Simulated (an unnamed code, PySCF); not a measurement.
Energy difference R1 + R2 → P1 + P2, each structure at its B3LYP-D3(BJ)/def2-TZVP stationary point, reached from a drawn start (curvature not checked).
P1: H2O (SMILES O), charge 0, multiplicity 1.
R1, OH (SMILES [OH]) (charge 0, multiplicity 2):
```xyz
2

O      0.000     0.000     0.488
H      0.000     0.000    -0.488
```
R2, C2H6O (SMILES COC) (charge 0, multiplicity 1):
```xyz
9

C      1.1684     0.0559    -0.0835
O     -0.0359     0.2560    -0.7878
C     -1.1724    -0.0275    -0.0041
H      1.2719    -0.9863     0.2472
H      1.2303     0.7066     0.7993
H      1.9868     0.2968    -0.7603
H     -1.1789    -1.0737     0.3303
H     -2.0498     0.1529    -0.6234
H     -1.2205     0.6192     0.8824
```
P2, C2H5O (SMILES [CH2]OC) (charge 0, multiplicity 2):
| atom | x (Å) | y (Å) | z (Å) |
|---|---|---|---|
| C | 0.9914 | -0.0257 | -0.2383 |
| O | -0.0929 | 0.7510 | 0.2488 |
| C | -1.2480 | 0.0742 | 0.4370 |
| H | 0.7340 | -0.4907 | -1.1955 |
| H | 1.8310 | 0.6516 | -0.3775 |
| H | 1.2614 | -0.8043 | 0.4807 |
| H | -1.4039 | -0.8491 | -0.1094 |
| H | -2.0730 | 0.6931 | 0.7542 |

```json
[
 {"level": "HF/cc-pVDZ", "reaction energy (kcal/mol)": "-3.89", "minus CCSD(T)/cc-pVTZ": "15.71", "cost": "-"},
 {"level": "SVWN5/def2-TZVPP", "reaction energy (kcal/mol)": "-32.92", "minus CCSD(T)/cc-pVTZ": "-13.32", "cost": "×0.6"},
 {"level": "BLYP-D4/def2-TZVPP", "reaction energy (kcal/mol)": "-23.55", "minus CCSD(T)/cc-pVTZ": "-3.95", "cost": "×1"},
 {"level": "r2SCAN/def2-TZVPP", "reaction energy (kcal/mol)": "-22.72", "minus CCSD(T)/cc-pVTZ": "-3.12", "cost": "×2"},
 {"level": "B3LYP-D4/def2-TZVPP", "reaction energy (kcal/mol)": "-21.39", "minus CCSD(T)/cc-pVTZ": "-1.79", "cost": "×1"},
 {"level": "M06-2X/def2-TZVPP", "reaction energy (kcal/mol)": "-21.18", "minus CCSD(T)/cc-pVTZ": "-1.58", "cost": "-"},
 {"level": "wB97M-V/def2-TZVPP", "reaction energy (kcal/mol)": "-21.28", "minus CCSD(T)/cc-pVTZ": "-1.68", "cost": "×3"},
 {"level": "B2PLYP/def2-TZVPP", "reaction energy (kcal/mol)": "-21.70", "minus CCSD(T)/cc-pVTZ": "-2.10", "cost": "×2"},
 {"level": "MP2/cc-pVQZ", "reaction energy (kcal/mol)": "-24.94", "minus CCSD(T)/cc-pVTZ": "-5.34", "cost": "×2"},
 {"level": "SCS-MP2/cc-pVDZ", "reaction energy (kcal/mol)": "-15.05", "minus CCSD(T)/cc-pVTZ": "4.55", "cost": "-"},
 {"level": "SCS-MP2/cc-pVQZ", "reaction energy (kcal/mol)": "-21.39", "minus CCSD(T)/cc-pVTZ": "-1.79", "cost": "-"},
 {"level": "CCSD/cc-pVTZ", "reaction energy (kcal/mol)": "-18.43", "minus CCSD(T)/cc-pVTZ": "1.17", "cost": "-"},
 {"level": "CCSD(T)/cc-pVDZ", "reaction energy (kcal/mol)": "-14.93", "minus CCSD(T)/cc-pVTZ": "4.67", "cost": "×2"},
 {"level": "CCSD(T)/cc-pVTZ", "reaction energy (kcal/mol)": "-19.60", "minus CCSD(T)/cc-pVTZ": "0.00", "cost": "×20"}
]
```

 The comparison column counts from a level with limits of its own.

P less R. No zero-point or thermal terms; singlets are restricted closed shells; open shells are unrestricted; no spin–orbit coupling.

Correlated levels freeze the cores.

Codes used: unnamed code (Gaussian basis) for Hartree–Fock, density functionals and correlated methods; PySCF for M06-2X and the D3/D4 terms. No computed number here is a measurement.

Costs are rough ratios of core time to PBE/def2-TZVPP (about 4 s over the structures, on one shared machine); a dash marks a level with no comparable run of its own.

The unnamed code is a quantum-chemistry and plane-wave program.
